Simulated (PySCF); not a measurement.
A series of related molecules.

All values: PBE0/pcSseg-1 (PySCF) at GFN2-xTB geometries, gas phase, one conformer each.

(1) Rank by dipole moment, highest first.
A. `[CH3:1][CH2:2][c:3]1[s:4][cH:5][p:6][c:7]1[CH3:8]` with C1–C2–C3–S4 -85°
B. `N(C)(c1scpc1C)C`
C. `[CH2:1]=[CH:2][c:3]1[s:4][cH:5][p:6][c:7]1[CH3:8]` with C1–C2–C3–S4 4°
D. `Cc1scpc1C#N`
E. `[CH3:1][c:2]1[p:3][cH:4][s:5][c:6]1[CH:7]1[CH2:8][CH2:9]1` with S5–C6–C7–C8 34°

(2) Rank by HOMO energy, lowest first.
A. `Cc1scpc1C#N`
B. `CCC1=C(C)P=CS1`
C. `C=CC1=C(C)P=CS1`
D. `Cc1pcsc1N(C)C`

(3) Rank by LUMO energy, lowest first.
A. `C=Cc1scpc1C`
B. `CC1=C(C#N)P=CS1`
C. `Cc1pcsc1C`

Results:

(1) D (4.70 D), B (2.64 D), E (2.17 D), A (1.94 D), C (1.37 D).

(2) A (-7.49 eV), B (-6.67 eV), C (-6.48 eV), D (-6.05 eV).

(3) B (-1.91 eV), A (-1.73 eV), C (-1.15 eV).

All values together:

| SMILES | change | formula | μ (D) | HOMO (eV) | LUMO (eV) | lowest IAO charge (e) | highest IAO charge (e) | lowest Hirshfeld charge (e) | highest Hirshfeld charge (e) |
| --- | --- | --- | --- | --- | --- | --- | --- | --- | --- |
| Cc1pcsc1C | parent | C5H7PS | 1.92 | -6.69 | -1.15 | -0.577 (C) | +0.366 (S) | -0.151 (C) | +0.112 (S) |
| Cc1pcsc1N(C)C | CH3 replaced by NMe2 | C6H10NPS | 2.64 | -6.05 | -1.05 | -0.579 (C) | +0.324 (P) | -0.155 (C) | +0.099 (S) |
| CCc1scpc1C | CH3 replaced by C2H5 | C6H9PS | 1.94 | -6.67 | -1.18 | -0.574 (C) | +0.359 (S) | -0.150 (C) | +0.117 (S) |
| Cc1pcsc1C1CC1 | CH3 replaced by cPr | C7H9PS | 2.17 | -6.47 | -1.20 | -0.573 (C) | +0.347 (S) | -0.151 (C) | +0.127 (S) |
| Cc1scpc1C#N | CH3 replaced by CN | C5H4NPS | 4.70 | -7.49 | -1.91 | -0.572 (C) | +0.402 (S) | -0.221 (N) | +0.151 (S) |
| C=Cc1scpc1C | CH3 replaced by vinyl | C6H7PS | 1.37 | -6.48 | -1.73 | -0.560 (C) | +0.365 (S) | -0.141 (C) | +0.127 (S) |

Conformers: `[CH3:1][CH2:2][c:3]1[s:4][cH:5][p:6][c:7]1[CH3:8]` with C1–C2–C3–S4 -85°; `[CH3:1][c:2]1[p:3][cH:4][s:5][c:6]1[CH:7]1[CH2:8][CH2:9]1` with S5–C6–C7–C8 34°; `[CH2:1]=[CH:2][c:3]1[s:4][cH:5][p:6][c:7]1[CH3:8]` with C1–C2–C3–S4 4°.

**Question.** Give the shifts from the parent, `Cc1pcsc1C`.

**Answer.** 
| SMILES | change in μ (D) | change in HOMO (eV) | change in LUMO (eV) |
| --- | --- | --- | --- |
| Cc1pcsc1N(C)C | +0.72 | +0.64 | +0.10 |
| CCc1scpc1C | +0.02 | +0.02 | -0.03 |
| Cc1pcsc1C1CC1 | +0.25 | +0.22 | -0.05 |
| Cc1scpc1C#N | +2.78 | -0.80 | -0.76 |
| C=Cc1scpc1C | -0.55 | +0.21 | -0.58 |

Time and hardware: 6 timed runs behind this (PBE0/pcSseg-1 NMR shielding; inputs of 12 to 19 atoms) took 20 s to 1.9 min of wall time each (median 32 s), on one thread of Arm Neoverse V1 or Arm Neoverse V2 (where recorded). Some hosts were shared, so the times are rough.
